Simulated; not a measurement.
Reactions of `FC1=C[SiH2]O1`.

Gas-phase electronic energies from the program, PBE0-D4/def2-TZVP geometries. CBS: MP2 limit from def2 TZ/QZ plus the TZ coupled-cluster correction, frozen cores. This one scheme is used for every species, atoms too. DFT in def2-TZVPP. Open shells (•) are unrestricted, without spin–orbit coupling. Spin–orbit coupling would lower the free atoms: a little for C, F, O, Si. Each species was taken in one conformer, which may not be the lowest.

```json
{"reaction": "`FC1=C[SiH2]O1` → 2 C• + F• + 3 H• + O• + Si•", "CCSD(T)/CBS(def2) (kJ/mol)": "3225"}
{"reaction": "`FC1=C[SiH2]O1` + NH₃ → `NC1=C[SiH2]O1` + H–F", "CCSD(T)/CBS(def2) (kJ/mol)": "-44"}
{"reaction": "`FC1=C[SiH2]O1` → `F[SiH]1C=CO1`", "CCSD(T)/CBS(def2) (kJ/mol)": "-204"}
{"reaction": "`FC1=C[SiH2]O1` + H₂ → `C1=C[SiH2]O1` + H–F", "CCSD(T)/CBS(def2) (kJ/mol)": "?"}
```

(1) Fill in the missing values. (Best estimate.)

Largest T1 diagnostic: 0.014, for `C1=C[SiH2]O1`.

## Answers

(1) The calculation gave: `FC1=C[SiH2]O1` + H₂ → `C1=C[SiH2]O1` + H–F: -73.5 kJ/mol.

Wall-clock times of runs on species here (2 to 10 atoms): PBE0-D4/def2-TZVPP single point (7 runs), 0.05 to 3.6 s each; PBE0-D4/def2-TZVP vibrational analysis (7 runs), 0.15 s to 2.5 min each. They ran on 2 to 4 threads of various AMD EPYC and Arm Neoverse processors (where recorded). Some hosts were shared, and the program was a development build.
